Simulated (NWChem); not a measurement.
Species: BNH6O; SMILES of its parts BO.N

```xyz
9

B     -0.6060     0.2480    -0.0036
H     -1.2721     0.1791     1.0298
H     -1.2785     0.1840    -1.0367
O      0.4265     1.2324     0.0318
H      0.5081     1.6734    -0.8148
N      0.1913    -1.2361     0.0297
H      0.7762    -1.3736    -0.7958
H     -0.4659    -2.0136     0.0993
H      0.8021    -1.2539     0.8478
```
Atoms are numbered in this order, from 1.

Level: PBE0/def2-SVP (NWChem), optimised geometry, unscaled harmonic frequencies. 

```json
[
 {"frequency (cm⁻¹)": "179", "IR intensity (km/mol)": "3.1"},
 {"frequency (cm⁻¹)": "241", "IR intensity (km/mol)": "59.0"},
 {"frequency (cm⁻¹)": "342", "IR intensity (km/mol)": "33.6"},
 {"frequency (cm⁻¹)": "563", "IR intensity (km/mol)": "51.0"},
 {"frequency (cm⁻¹)": "615", "IR intensity (km/mol)": "1.4"},
 {"frequency (cm⁻¹)": "798", "IR intensity (km/mol)": "39.7"},
 {"frequency (cm⁻¹)": "882", "IR intensity (km/mol)": "60.3"},
 {"frequency (cm⁻¹)": "1046", "IR intensity (km/mol)": "31.0"},
 {"frequency (cm⁻¹)": "1062", "IR intensity (km/mol)": "48.4"},
 {"frequency (cm⁻¹)": "1141", "IR intensity (km/mol)": "109.8"},
 {"frequency (cm⁻¹)": "1173", "IR intensity (km/mol)": "102.5"},
 {"frequency (cm⁻¹)": "1258", "IR intensity (km/mol)": "64.0"},
 {"frequency (cm⁻¹)": "1271", "IR intensity (km/mol)": "236.1"},
 {"frequency (cm⁻¹)": "1608", "IR intensity (km/mol)": "24.9"},
 {"frequency (cm⁻¹)": "1625", "IR intensity (km/mol)": "20.2"},
 {"frequency (cm⁻¹)": "2403", "IR intensity (km/mol)": "204.4"},
 {"frequency (cm⁻¹)": "2448", "IR intensity (km/mol)": "330.2"},
 {"frequency (cm⁻¹)": "3483", "IR intensity (km/mol)": "4.9"},
 {"frequency (cm⁻¹)": "3613", "IR intensity (km/mol)": "39.8"},
 {"frequency (cm⁻¹)": "3626", "IR intensity (km/mol)": "40.4"},
 {"frequency (cm⁻¹)": "3958", "IR intensity (km/mol)": "47.5"}
]
```

| Item | Result |
|---|---|
| zero-point energy | 47.6 kcal/mol |
| thermal correction to the enthalpy at 298.15 K (with zero-point energy) | 51.3 kcal/mol |
| heat capacity Cv | 16.0 cal/(mol K) |
| entropy at 298.15 K and 1 atm (symmetry number 1) | 67.1 cal/(mol K) |
| dipole moment | 5.10 D |

Rigid rotor and harmonic oscillator.
